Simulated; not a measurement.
Ac III, 87 electrons, occupied as [Rn] 7s1.

Method: scalar-relativistic Kohn-Sham, r2SCAN, spin-polarised, spherical densities, finite nucleus; open shells are filled with parallel spins first (spin-orbit coupling, left out, can overturn this in heavy ions); meta-GGA in the generalised Kohn-Sham scheme; Fermi nuclear charge, rms radius 5.6697 fm; hard spherical wall at 3 bohr; computed with a radial shooting solver on a logarithmic mesh with Libxc functionals.

Energy parts (eV):
total: -699085.06
kinetic: 811197.57
electron-nucleus: -1760501.80
Hartree: 262350.61
exchange-correlation: -12131.45

Orbitals (lengths in bohr, moments of r in powers of bohr; r(90%) holds 90 % of the orbital's charge):
orbital  occ.  eigenvalue (eV)       <r^4>   <1/r>  r(90%)
1s up       1        -107109.1   2.336e-07   115.7  0.0265
1s down     1        -107109.1   2.336e-07   115.7  0.0265
2s up       1        -19805.81  0.00003249   27.27  0.0939
2s down     1        -19805.77  0.00003249   27.27  0.0939
2p up       3        -16637.06  0.00002868   23.16  0.0909
2p down     3        -16637.02  0.00002868   23.16  0.0909
3s up       1        -4950.554    0.001147   10.09   0.228
3s down     1        -4950.512    0.001147   10.09   0.228
3p up       3        -4059.705    0.001339   8.917   0.237
3p down     3        -4059.660    0.001339   8.917   0.237
3d up       5        -3243.361    0.001034   8.294   0.223
3d down     5        -3243.314    0.001034   8.294   0.223
4s up       1        -1236.167     0.02369   4.379   0.483
4s down     1        -1236.056     0.02368   4.379   0.483
4p up       3        -943.7205     0.03244   3.887   0.523
4p down     3        -943.6012     0.03243   3.887   0.523
4d up       5        -633.7081     0.04162   3.506   0.559
4d down     5        -633.5747     0.04160   3.506   0.559
4f up       7        -300.7192     0.05230   3.150   0.591
4f down     7        -300.5885     0.05226   3.150   0.591
5s up       1        -264.8007      0.4671   1.930    1.01
5s down     1        -264.6106      0.4661   1.930    1.01
5p up       3        -177.0296      0.7787   1.669    1.15
5p down     3        -176.8025      0.7765   1.670    1.15
5d up       5         -80.8997       1.766   1.356    1.43
5d down     5         -80.5272       1.767   1.358    1.43
6s up       1         -42.6402       9.021  0.8363    2.15
6s down     1         -42.4900       8.954  0.8342    2.14
6p up       3         -19.4413       12.78  0.7421    2.32
6p down     3         -19.1950       12.49  0.7460    2.30
6d up       0          11.1318       17.16  0.7052    2.46
6d down     0          12.0931       16.64  0.7159    2.44
7s up       1          37.4827       20.32  0.7740    2.58
7s down     0          40.5160       20.04  0.7819    2.57
7p up       0          63.1926       19.92  0.8040    2.60
7p down     0          66.3941       19.96  0.8020    2.60

The highest occupied level is 7s up at 37.483 eV. The configuration is held as typed, so some empty levels lie below it. Summed over all electrons, <r^2> = 50.17 bohr^2, which gives a Langevin (diamagnetic) susceptibility term of -39.7 x 10^-6 cm^3/mol. The pressure on the wall is 1470 GPa. The density falls to 0.001 e/bohr^3 at r = 2.90 bohr.

Time and hardware: the calculation behind this took 0.25 s on one thread (processor not recorded).
